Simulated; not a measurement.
Relative stability

Two isomers of C$_{2}$H$_{2}$OTe, closed shell, relaxed at PBE0-D4/def2-TZVP (vibrations not checked).

A:

O1  (0.270, -2.093, 0.958)
C2  (0.430, -1.070, 0.446)
C3  (0.580, 0.087, -0.145)
Te4  (-1.081, 0.777, -1.200)
H5  (1.516, 0.624, -0.112)
H6  (-1.715, 1.674, 0.052)
(Å)

B:

```
atom    x (Å)    y (Å)    z (Å)
  C1   1.7876   0.4046   0.0270
  C2   0.6895  -0.2130   0.3115
  O3  -0.2954  -0.7899   0.5962
 Te4  -2.2552  -0.6797  -0.4644
  H5   2.4975  -0.0507  -0.6517
  H6   1.9792   1.3803   0.4553
```

Program: an electronic-structure code. Basis: def2-TZVPP. Cores are frozen in the correlated methods. Filled d shells of the heavier atoms are correlated. Core potentials replace the inner electrons of the atoms past krypton. The def2 sets are not built for correlating such inner shells, so the correlated values are less sure here. B3LYP uses VWN-RPA correlation.

Q: Which structure is lower at CCSD(T), and by how much? (An estimate is asked for; the value comes from the calculation.)

A: Computed: A, by 38.07 kcal/mol (electronic energy, against the other). By their contacts, A is C₂H₂OTe ([O][C][CH][TeH]) and B is C₂H₂OTe ([CH2][C][O][Te]).

All methods give the same order:

```
   method  E(B) − E(A) (kcal/mol)
   PBE-D4                   37.67
r2SCAN-D4                   39.21
  PBE0-D4                   38.63
 B3LYP-D4                   34.14
  wB97M-V                   34.71
       HF                   28.13
      MP2                   42.54
     CCSD                   36.58
  CCSD(T)                   38.07
```

The T1 diagnostic stays at or below 0.016. The restricted Hartree–Fock reference is unstable towards an unrestricted one at one or more of these structures.

Labels in which every atom is bracketed show which atoms are joined, not bond orders.

Wall-clock times with 6 atoms in the input: PBE-D4/def2-TZVPP (2 runs), 1.6 to 2.8 s each; B3LYP-D4/def2-TZVPP (2 runs), 2 to 2.6 s each; PBE0-D4/def2-TZVPP (2 runs), 2.1 to 2.6 s each; r2SCAN-D4/def2-TZVPP (2 runs), 2.8 to 3.2 s each; wB97M-V/def2-TZVPP (2 runs), 7.5 to 8.5 s each; CCSD(T)/def2-TZVPP (2 runs), 55 to 67 s each. They ran on 2 threads of Arm Neoverse V2 or Intel Xeon Platinum 8259CL. This isn't a like-for-like benchmark. The hosts were shared, and the program was a development build.
